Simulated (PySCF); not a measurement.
**Correlation energy of Th⁷⁴⁺ (thorium, charge +74)**

[Ne] 3s2 3p4, high-spin 3P determinant. All numbers are calculated (PySCF 2.14, scalar relativity by spin-free X2C-1e, in an uncontracted even-tempered set (17 s from 24 bohr⁻², ratio 2.5; 13 p from 31 bohr⁻², ratio 2.5; 4 d from 120 bohr⁻², ratio 2.7; 4 f from 190 bohr⁻², ratio 2.7)). Frozen: 1s2; 14 electrons correlated; the 19 highest virtual orbitals of each spin left out.

```json
{"level": "CCSD", "correlation energy (mhartree)": "-661.08"}
{"level": "(T)", "correlation energy (mhartree)": "-0.40"}
{"level": "CCSD(T)", "correlation energy (mhartree)": "-661.48"}
```

Diagnostics: T1 = 0.00017, D1 = 0.0008, largest double amplitude 0.011.

Q: Is a single reference adequate?

A: Yes, within this model without spin-orbit coupling: T1 lies below 0.03 and no double amplitude reaches 0.07.

At this charge the one-electron X2C treatment keeps the bare 1/r₁₂, with no two-electron picture change or Breit term. The effect here is smaller than on the frozen 1s shell; and a scalar Hamiltonian misses the large spin-orbit splitting of the p shells, which matters for ns² → np² pairs.

Spin-orbit coupling is strong in this species, so the high-spin LS determinant is a model state.
